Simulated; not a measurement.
The argon ion Ar3+, configuration [Ne] 3s1.75 3p3 4p0.25 (fractional occupations, a model configuration).

Calculated with a radial shooting solver on a logarithmic mesh with Libxc functionals: non-relativistic Kohn-Sham, TPSS, spin-polarised, spherical densities, point nucleus; open shells are filled with parallel spins first; meta-GGA in the generalised Kohn-Sham scheme.

Energy parts (eV):
total: -14260.667
kinetic: 14247.049
electron-nucleus: -33219.347
Hartree: 5516.455
exchange-correlation: -804.824

Orbitals (lengths in bohr, moments of r in powers of bohr; r(max) is where P^2 peaks):
orbital  occ.  eigenvalue (eV)   r(max)
1s up       1        -3168.792  0.05654
1s down     1        -3167.864  0.05654
2s up       1        -347.5253   0.3394
2s down     1        -346.7704   0.3396
2p up       3        -281.6823   0.2805
2p down     3        -280.5599   0.2810
3s up       1         -69.8453    1.128
3s down  0.75         -63.5096    1.134
3p up       3         -53.8837    1.182
3p down     0         -48.0362    1.202
3d up       0         -30.7934    1.267
3d down     0         -26.2119    1.339
4s up       0         -22.6872    2.885
4p up    0.25         -18.6065    3.221

The highest occupied level is 4p up at -18.606 eV. The configuration is held as typed, so some empty levels lie below it. Summed over all electrons, <r^2> = 14.77 bohr^2, which gives a Langevin (diamagnetic) susceptibility term of -11.7 x 10^-6 cm^3/mol. The density falls to 0.001 e/bohr^3 at r = 3.27 bohr. Virial ratio -V/T = 2.00096.

Run time: the run behind this took 0.17 s of wall time on one thread (processor not recorded).
